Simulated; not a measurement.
All-electron atom: Lv in [Rn] 5f14 6d9 7s2 7p4 7d1 (a chosen configuration; the ground configuration is not known).

All-electron calculation, Dirac Kohn-Sham, exchange-only B88, spin-unpolarised, spherical densities, point nucleus; open shells are shared between the two j in proportion to 2j + 1. Program: a radial shooting solver on a logarithmic mesh with Libxc functionals.

Energy parts (hartree):
part                    energy
total              -52510.1418
kinetic             81611.3884
electron-nucleus  -151689.6436
Hartree             18326.1222
exchange             -758.0089

Orbitals (lengths in bohr, moments of r in powers of bohr):
orbital,occ.,eigenvalue (hartree),<r^2>,<1/r>,<r^4>
1s1/2,2,-7849.952,0.0001205,215.8,4.739e-08
2s1/2,2,-1626.324,0.001705,58.54,5.528e-06
2p1/2,2,-1574.766,0.001087,57.90,2.863e-06
2p3/2,4,-1080.366,0.002243,30.00,9.988e-06
3s1/2,2,-439.3579,0.01145,19.98,0.0002034
3p1/2,2,-417.0756,0.01001,19.71,0.0001646
3p3/2,4,-296.5826,0.01604,12.28,0.0004041
3d3/2,4,-266.8497,0.01168,12.18,0.0002409
3d5/2,6,-247.5193,0.01318,11.21,0.0002990
4s1/2,2,-128.1999,0.05162,8.352,0.003822
4p1/2,2,-117.7693,0.05016,8.176,0.003694
4p3/2,4,-83.01657,0.07416,5.669,0.007938
4d3/2,4,-68.43249,0.06991,5.502,0.007411
4d5/2,6,-63.12860,0.07651,5.152,0.008824
4f5/2,6,-44.04351,0.06467,4.944,0.007007
4f7/2,8,-42.46475,0.06754,4.814,0.007595
5s1/2,2,-34.92012,0.1973,3.833,0.05395
5p1/2,2,-30.29608,0.2046,3.695,0.05882
5p3/2,4,-20.07703,0.2975,2.729,0.1240
5d3/2,4,-13.82842,0.3301,2.531,0.1582
5d5/2,6,-12.44070,0.3611,2.386,0.1893
6s1/2,2,-7.32607,0.7811,1.731,0.8453
6p1/2,2,-5.59995,0.8796,1.608,1.091
5f5/2,6,-4.98081,0.4655,2.044,0.3484
5f7/2,8,-4.66764,0.4873,1.991,0.3827
6p3/2,4,-3.25191,1.360,1.202,2.634
6d3/2,3.6,-1.30766,2.038,0.9730,6.405
6d5/2,5.4,-1.09516,2.311,0.9077,8.335
7s1/2,2,-0.98100,4.030,0.6946,23.66
7p1/2,1.33333,-0.55204,5.545,0.5869,47.07
7p3/2,2.66667,-0.26251,10.37,0.4164,171.4
7d3/2,0.4,-0.01713,84.51,0.1609,15540
7d5/2,0.6,-0.01429,105.8,0.1420,23760

The highest occupied level is 7d5/2 at -0.389 eV. Summed over all electrons, <r^2> = 183.6 bohr^2, which gives a Langevin (diamagnetic) susceptibility term of -145 x 10^-6 cm^3/mol.

Run time: the run behind this needed 0.33 s of wall time on one thread (processor not recorded).
